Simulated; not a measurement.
The seaborgium ion Sg8+, 98 electrons, occupied as [Rn] 5f12 (the NIST ground configuration). Calculated with a radial shooting solver on a logarithmic mesh with Libxc functionals: scalar-relativistic Kohn-Sham, PBE, spin-unpolarised, spherical densities, point nucleus.

X-ray form factor f0, the Fourier transform of the density (f0(0) = 98):

sin(theta)/lambda (1/angstrom)  f0 (electrons)
0.05                                    97.395
0.1                                     95.634
0.15                                    92.876
0.2                                     89.347
0.25                                    85.309
0.3                                     81.017
0.4                                     72.490
0.5                                     64.865
0.6                                     58.467
0.8                                     48.782
1                                       41.830
1.25                                    35.381
1.5                                     30.361
2                                       22.530

The calculation behind this took 0.18 s of wall time on one thread (processor not recorded).
